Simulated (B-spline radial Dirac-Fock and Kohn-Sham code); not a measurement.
Magnetic form factor of the 3d shell of Rf⁸²⁺

System: rutherfordium as Rf⁸²⁺ in the configuration [Ar] 3d4 (predicted ground configuration).

Calculated with an atomic code on a B-spline grid, using relativistic Hartree-Fock (Dirac-Fock) wave functions, averaged over the configuration. ⟨j_K⟩ is the integral of the 3d radial density with the spherical Bessel function j_K(4πsr), s = sin θ/λ.

```
s (Å⁻¹)    ⟨j0⟩    ⟨j2⟩    ⟨j4⟩
      0  1.0000  0.0000  0.0000
   0.05  0.9997  0.0001  0.0000
    0.1  0.9989  0.0004  0.0000
   0.15  0.9976  0.0009  0.0000
    0.2  0.9958  0.0017  0.0000
   0.25  0.9934  0.0026  0.0000
    0.3  0.9906  0.0038  0.0000
   0.35  0.9872  0.0051  0.0000
    0.4  0.9833  0.0067  0.0000
   0.45  0.9789  0.0084  0.0000
    0.5  0.9740  0.0103  0.0000
    0.6  0.9628  0.0147  0.0001
    0.7  0.9498  0.0199  0.0002
    0.8  0.9349  0.0257  0.0003
    0.9  0.9183  0.0321  0.0004
      1  0.9002  0.0390  0.0007
    1.1  0.8805  0.0465  0.0009
    1.2  0.8595  0.0544  0.0013
    1.4  0.8137  0.0713  0.0024
    1.6  0.7639  0.0891  0.0039
```

Radial moments of the shell: ⟨r²⟩ = 0.01427, ⟨r⁴⟩ = 0.0003406, ⟨r⁶⟩ = 1.223e-05 in powers of bohr.
